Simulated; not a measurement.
C₆H₈N (SMILES [NH3+]c1ccccc1), charge +1, singlet, at a GFN2-xTB geometry. Base run: the program with HF/6-31G.

The program was given this input:
Input:
```yaml
crystal:
  periodic: [false, false, false]
  atoms:
    - {symbol: N, position_ang: [-2.30425052, -0.12061527, 0.27180916]}
    - {symbol: C, position_ang: [-0.82757295, -0.04569366, 0.10323231]}
    - {symbol: C, position_ang: [-0.15944776, -1.11856685, -0.45911143]}
    - {symbol: C, position_ang: [1.21444098, -1.03823908, -0.62400033]}
    - {symbol: C, position_ang: [1.89631888, 0.10159652, -0.22911857]}
    - {symbol: C, position_ang: [1.21199108, 1.16717272, 0.33326281]}
    - {symbol: C, position_ang: [-0.16195101, 1.09897995, 0.50342548]}
    - {symbol: H, position_ang: [-2.78447054, 0.22750643, -0.57082853]}
    - {symbol: H, position_ang: [-2.59438140, -1.09552601, 0.42848566]}
    - {symbol: H, position_ang: [-2.59876613, 0.45528902, 1.07228727]}
    - {symbol: H, position_ang: [-0.69294717, -2.00563691, -0.76522516]}
    - {symbol: H, position_ang: [1.74708685, -1.86814079, -1.05938005]}
    - {symbol: H, position_ang: [2.96511426, 0.15894672, -0.35848313]}
    - {symbol: H, position_ang: [1.74277946, 2.05294044, 0.64239962]}
    - {symbol: H, position_ang: [-0.69733690, 1.92743044, 0.94193878]}
basis:
  gaussian:
    orbitals: 6-31G
hamiltonian:
  xc: hf
total_charge: 1
```

Each row names what was changed in the base input (with any setting that the change needs).

| change | ΔE vs base (eV) | <S^2> |
|---|---|---|
| base | 0.00 | 0.000 |
| charge = 2; multiplicity = 4 | ___ | ___ |
| charge = 1; multiplicity = 5 | 7.85 | 6.029 |
| reference = unrestricted | ___ | ___ |
| charge = 3; multiplicity = 1 | 32.99 | 0.000 |
| charge = 1; multiplicity = 3 | 3.55 | 2.356 |
| charge = 2; multiplicity = 2 | 12.48 | 0.870 |
| charge = 2; multiplicity = 4; reference = restricted open-shell | 16.70 | 3.750 |
| charge = 0; multiplicity = 2 | -1.80 | 0.969 |

Q: Fill in the missing entries.

A: 
- charge = 2; multiplicity = 4, ΔE vs base (eV): 16.36
- charge = 2; multiplicity = 4, <S^2>: 3.913
- reference = unrestricted, ΔE vs base (eV): -0.08
- reference = unrestricted, <S^2>: 0.435

All states are at the same geometry, so the differences are vertical. Another spin state of an ion may lie lower. Anions depend strongly on diffuse functions, and one that lies above the neutral species isn't bound at this level. A row whose <S^2> is well above S(S+1) is a mixture of spin states.
